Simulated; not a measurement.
Values are calculated unless marked as measured or tabulated.
Question: Ionisation of Md3+, [Rn] 5f12, to Md4+, [Rn] 5f11, under several functionals. Scalar-relativistic Kohn-Sham, spin-unpolarised, spherical densities, point nucleus; a radial shooting solver on a logarithmic mesh with Libxc functionals. Known Delta-SCF values: exchange-only B88 42.766 eV; exchange-only PBE 42.766 eV. What does BLYP give, and what is its highest occupied eigenvalue?

Answer: 43.976 eV by Delta-SCF; the 5f eigenvalue is -35.565 eV. NIST: 40.0 eV (semi-empirical).

Beside tabulated values, note that spin-unpolarised runs miss the spin-polarisation part of the exchange energy of open shells, and scalar-relativistic runs lack spin-orbit coupling.

Cost: 10 timed runs behind this took 0.15 to 0.16 s of wall time each (median 0.15 s), on one thread (processor not recorded).
